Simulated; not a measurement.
The numbers below are computed, except where a source is named.
All-electron atom: Rn V in [Hg] 6p1.5 6d0.5 (fractional occupations, a model configuration). Level of theory: scalar-relativistic Kohn-Sham, PBE, spin-polarised, spherical densities, finite nucleus; open shells are filled with parallel spins first (spin-orbit coupling, left out, can overturn this in heavy ions); Fermi nuclear charge, rms radius 5.6915 fm (a radial shooting solver on a logarithmic mesh with Libxc functionals).

Radial electron density D(r) = 4 pi r^2 rho(r):

```
   r/bohr * D(r) (the largest magnitude, 165, reaches the edge; | marks zero)
 0.002314 |              *
 0.002694 |                 *
 0.003137 |                    *
 0.003651 |                        *
 0.004251 |                           *
 0.004988 |                               *
 0.005807 |                                  *
 0.006761 |                                     *
 0.007871 |                                       *
 0.009163 |                                        *
  0.01067 |                                       *
  0.01242 |                                      *
  0.01446 |                                     *
  0.01683 |                                   *
  0.01975 |                                   *
  0.02299 |                                    *
  0.02677 |                                        *
  0.03116 |                                             *
  0.03628 |                                                  *
  0.04223 |                                                      *
  0.04916 |                                                      *
  0.05723 |                                                   *
  0.06663 |                                              *
  0.07819 |                                           *
  0.09102 |                                           *
    0.106 |                                               *
   0.1234 |                                                   *
   0.1436 |                                                  *
   0.1672 |                                           *
   0.1946 |                                  *
   0.2266 |                              *
   0.2638 |                               *
   0.3096 |                                   *
   0.3604 |                                  *
   0.4195 |                           *
   0.4884 |                   *
   0.5686 |             *
   0.6619 |          *
   0.7706 |         *
   0.8971 |        *
    1.044 |      *
    1.226 |    *
    1.427 |  *
    1.661 | *
    1.934 |*
    2.251 |*
    2.621 *
    3.051 *
    3.552 *
    4.135 *
    4.852 *
    5.648 *
    6.576 *
```

D(r) has 4 maxima, at r = 0.00977, 0.0465, 0.129, 0.327 bohr, and minima at 0.0191, 0.0827, 0.232 bohr, inside which lie 1.85, 10.95, 30.06 electrons.

Time and hardware: the run behind this needed 0.3 s of wall time on one thread (processor not recorded).
